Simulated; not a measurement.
Geometry optimisation, RKS B3LYP/STO-3G.

Input:

```yaml
crystal:
  periodic: [false, false, false]
  atoms:
    - { symbol: C, position_ang: [-0.3889, -0.8298, 1.6929] }
    - { symbol: C, position_ang: [0.1521, -0.8077, 0.312] }
    - { symbol: F, position_ang: [0.7257, -1.9425, -0.1128] }
    - { symbol: C, position_ang: [0.2047, 0.2255, -0.5231] }
    - { symbol: O, position_ang: [-0.3537, 1.45, -0.4872] }
    - { symbol: Si, position_ang: [0.4227, 1.0891, -1.954] }
    - { symbol: H, position_ang: [0.3658, -0.9829, 2.4296] }
    - { symbol: H, position_ang: [-1.1644, -1.5451, 1.7588] }
    - { symbol: H, position_ang: [-0.8965, 0.1942, 1.9638] }
    - { symbol: H, position_ang: [1.6106, 1.9603, -2.0552] }
    - { symbol: H, position_ang: [-0.6127, 1.1319, -3.0042] }
basis:
  gaussian: { orbitals: STO-3G }
hamiltonian:
  xc: b3lyp
relax:
  f_tol: 0.02
  max_steps: 40
scf:
  lower_state_search: "off"
```

Launched with:

```bash
$ dft run input.yaml --threads 1 --pin off --max-ram 2048MiB --backend cpu --events-out ev --progress --plain --runs-dir out
```

Task: Where does it end, and by what steps?

Result: It converged. Limits of this set-up: minimal basis. After 8 steps the energy has fallen by 0.961 eV; H10 moved furthest, 0.17 Å.

```tsv
step	energy less start (eV)	largest force component (eV/Å)	accepted
0	0.0000	4.575	yes
1	-0.8477	2.163	yes
2	-0.9543	0.333	yes
3	-0.9581	0.097	yes
4	-0.9591	0.084	yes
5	-0.9601	0.054	yes
6	-0.9604	0.045	yes
7	-0.9606	0.064	yes
8	-0.9606	0.006	yes
```

```xyz
11
Properties=species:S:1:pos:R:3
C -0.419 -0.827 1.734
C 0.181 -0.844 0.312
F 0.772 -2.037 -0.066
C 0.152 0.208 -0.534
O -0.389 1.548 -0.401
Si 0.375 1.241 -1.966
H 0.357 -1.019 2.495
H -1.200 -1.599 1.845
H -0.867 0.159 1.927
H 1.614 1.942 -2.219
H -0.510 1.171 -3.106
```

Run time: 22 s on 1 thread of Arm Neoverse V1 (shared host), peak memory 0.14 GiB.
